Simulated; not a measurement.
A set of 12 reactions (silylene extrusion), with CCSD(T)/CBS values in kJ/mol:

```tsv
reaction	ΔE
`BB(C)C[SiH3]` → `BB(C)C` + `[SiH2]`	247.4
`C[Si](C)(O)O` → CH₃OH + `C[Si]O`	403.5
`C[SiH](C)[AlH][Cl]` → `[CH3][AlH][Cl]` + `C[SiH]`	226.6
`FC[SiH](F)S` → `FCS` + `F[SiH]`	296.5
`C[SiH](Cl)Br` → `ClBr` + `C[SiH]`	570.4
`C=C[SiH](F)Br` → `C=CF` + `[SiH]Br`	415.7
`CO[Si](N)([SiH3])Cl` → `CO[SiH3]` + `N[Si]Cl`	149.3
`C=C([SeH])[SiH2]F` → `C=C(F)[SeH]` + `[SiH2]`	460.4
`C[SiH2]Br` → `C[Si]Br` + H₂	207.4
`C[SiH2][SiH](O)Cl` → `C[SiH3]` + `O[Si]Cl`	129.2
`[AlH2][SiH2]Cl` → `[AlH2][Cl]` + `[SiH2]`	157.7
`CC(C)[SiH3]` → H₂ + `CC(C)[SiH]`	254.6
```

Calculated with an electronic-structure code (gas phase, PBE0-D4/def2-TZVP geometries, no zero-point term in ΔE). CCSD(T)/CBS is the MP2 limit (def2-TZVPP, def2-QZVPP) plus CCSD(T) − MP2 in def2-TZVPP, frozen cores. This one scheme is used for every species. Functionals use def2-TZVPP. B3LYP here is the variant with VWN-RPA as its local correlation; programs differ in this. For Br, Se outer-core shells are correlated without core-valence functions, which leaves a few kJ/mol of doubt a bond. Scalar relativity is left out up to krypton. One conformer a species, not always the lowest.

(1) Give the mean, mean absolute and largest difference (level minus CCSD(T)/CBS, kJ/mol) for: r2SCAN-D4, PBE0-D4, ωB97X-V, B2PLYP, PBE, r2SCAN, B3LYP, HF/def2-TZVPP, SCS-MP2/def2-TZVPP, CCSD(T)/def2-TZVPP, HF/def2-QZVPP, SCS-MP2/def2-QZVPP, HF/CBS(def2), MP2/CBS(def2). (An estimate is asked.)

The largest T1 diagnostic in the set is 0.015, for `F[SiH]` (customary mark 0.02).

CCSD(T)/CBS is a level of theory with its own doubt, and the functionals carry their triple-zeta basis error, so these figures describe this set and don't rank the functionals.

## Answers

(1) Computed: 
| level | mean | mean absolute | largest |
| --- | --- | --- | --- |
| r2SCAN-D4 | 12.9 | 12.9 | 21.3 |
| PBE0-D4 | 6.5 | 10.2 | 22.2 |
| ωB97X-V | 6.2 | 8.3 | 13.8 |
| B2PLYP | -10.3 | 10.3 | -16.5 |
| PBE | -17.1 | 19.2 | -42.3 |
| r2SCAN | 10.4 | 10.7 | 19.7 |
| B3LYP | -24.9 | 24.9 | -38.6 |
| HF/def2-TZVPP | -11.8 | 18.9 | 28.4 |
| SCS-MP2/def2-TZVPP | 0.0 | 4.2 | -8.5 |
| CCSD(T)/def2-TZVPP | -6.7 | 6.7 | -12.3 |
| HF/def2-QZVPP | -11.6 | 18.8 | 28.5 |
| SCS-MP2/def2-QZVPP | 4.3 | 5.6 | 11.6 |
| HF/CBS(def2) | -11.6 | 18.8 | 28.6 |
| MP2/CBS(def2) | 18.5 | 18.5 | 38.2 |

Wall times of runs on species here (2 to 15 atoms): PBE0-D4/def2-TZVPP single point (32 runs), 0.05 to 6.5 s each on 2 to 4 threads, plus one NVIDIA H100 GPU for one of the runs; wB97X-V/def2-TZVPP single point (32 runs), 0.15 to 13 s each on 2 to 4 threads, plus one NVIDIA H100 GPU for one of the runs; PBE0-D4/def2-TZVP relaxation (32 runs), 0.15 to 96 s each on 2 to 4 threads, plus one NVIDIA H100 GPU for 2 of the runs; PBE0-D4/def2-TZVP vibrational analysis (28 runs), 0.15 s to 3.9 min each on 2 to 4 threads, plus one NVIDIA H100 GPU for one of the runs. They ran on various AMD EPYC, Arm Neoverse and Intel Xeon processors (where recorded). Some hosts and some GPUs were shared, so the times are rough. The program was a development build.
